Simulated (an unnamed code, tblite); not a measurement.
Cost and result up the ladder for Co(CCH)(CO)4 (C6HCoO4) (12 atoms). The state is a singlet with charge 0. Geometry: PBE-D4/def2-SVP.

```xyz
12

Co    0.442    0.006   -0.292
C    -1.141   -0.017    0.754
C    -2.167   -0.032    1.431
H    -3.069   -0.045    2.027
C     1.926    0.027   -1.273
O     2.889    0.040   -1.909
C     0.065    1.761   -0.449
O    -0.229    2.875   -0.513
C    -0.466   -1.168   -1.313
O    -1.096   -1.915   -1.926
C     1.207   -0.580    1.230
O     1.639   -0.953    2.233
```

The unnamed code on 2 threads of AMD EPYC 7R13 on a shared host and a share (18 GiB) of an NVIDIA H100 80GB HBM3. Times are rough, summed over both states, and most runs start from the orbitals of an earlier one. ωB97X-V/def2-TZVP serves as the yardstick here, not as an exact answer. The other state is a doublet.

The xTB rows come from tblite. LC-ωPBE has ω = 0.4 bohr⁻¹.

Raw xTB energies of ions are shifted by several eV.

| level | functions | vertical IE (eV) | difference from ωB97X-V/def2-TZVP (eV) |
| --- | --- | --- | --- |
| PBE-D4/def2-TZVP (with forces) | 361 | 8.85 | 0.01 |
| LC-ωPBE/def2-TZVP | 361 | 9.05 | 0.21 |
| GFN2-xTB | 50 | 13.59 | 4.74 |
| r2SCAN-D4/def2-TZVP | 361 | 8.87 | 0.03 |
| PBE0-D4/def2-TZVP (with forces) | 361 | 8.82 | -0.02 |
| GFN1-xTB | 51 | 15.16 | 6.31 |
| ωB97X-V/def2-TZVP | 361 | 8.85 | 0.00 |
| BLYP-D4/def2-TZVP | 361 | 8.72 | -0.13 |

Q: Estimate how long each takes.

A: r2SCAN-D4/def2-TZVP 10 s; BLYP-D4/def2-TZVP 10 s; LC-ωPBE/def2-TZVP 11 s; PBE-D4/def2-TZVP (with forces) 11 s; PBE0-D4/def2-TZVP (with forces) 14 s; ωB97X-V/def2-TZVP 23 s. On shared hardware such times vary by a factor of up to 3.
